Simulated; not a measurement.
BrH₃Si (`[SiH3]Br`). Charge 0, multiplicity 1.

Problem. List the harmonic frequencies (cm⁻¹, unscaled) at PBE0-D4/def2-TZVP. (Estimate.)

Solution. Computed: 430, 624, 624, 924, 943, 943, 2246, 2262, 2262.

Problem. Is this a minimum?

Solution. Yes, all 9 modes are real.

Problem. Give the ideal-gas thermochemistry at 298.15 K and 1 bar (rigid rotor, harmonic oscillator; point group C3v, symmetry number 3).

Solution. Zero-point energy 67.3 kJ/mol; H(298) − E = 79.1 kJ/mol; entropy 262.6 J/(mol·K), of which translation 167.6, rotation 86.5, vibration 8.5; G(298) − E = 0.8 kJ/mol.

Wall-clock time of a run on this molecule: PBE0-D4/def2-TZVP vibrational analysis, 20 s. It ran on 4 threads of Arm Neoverse V1. Shared host; development build.
